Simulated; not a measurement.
Reactions of CHBClNO, SMILES `O=C=NBCl`.

Isolated molecules relaxed with PBE0-D4/def2-TZVP; ΔE leaves out vibrations. CCSD(T)/CBS adds triple-zeta CCSD(T) − MP2 to the extrapolated MP2 energy (def2 sets, frozen cores). This one scheme is used for every species. Functionals use def2-TZVPP. B3LYP here is the variant with VWN-RPA as its local correlation; programs differ in this. One conformer a species, not always the lowest. Close contacts that the SMILES don't draw, and that count in the energies: O···B 1.68 Å in `BCO`; B···O 1.69 Å in `OCBBCl`.

| reaction | B3LYP-D4 (kJ/mol) | CCSD(T)/CBS(def2) (kJ/mol) |
| --- | --- | --- |
| `O=C=NBCl` + HCl → `ClBCl` + `N=C=O` | 24 | 19 |
| `O=C=NBCl` + `CC(=O)O` → `CC(=O)OBCl` + `N=C=O` | 7 | 2 |
| `O=C=NBCl` + NH₃ → `NBCl` + `N=C=O` | -27 | -29 |
| `O=C=NBCl` + `OCC(F)(F)F` → `FC(F)(F)COBCl` + `N=C=O` | -25 | -28 |
| `O=C=NBCl` + CH₃SH → `SCBCl` + `N=C=O` | 109 | 101 |
| `O=C=NBCl` + `BCO` → `OCBBCl` + `N=C=O` | 125 | 119 |

Largest T1 diagnostic: 0.018, for `N=C=O`.

Wall-clock times of runs on species here: PBE0-D4/def2-TZVP vibrational analysis (12 runs), 1.5 s to 2.8 min each. They ran on 2 to 4 threads of various AMD EPYC, Arm Neoverse and Intel Xeon processors (where recorded). Some shared hosts; development build.
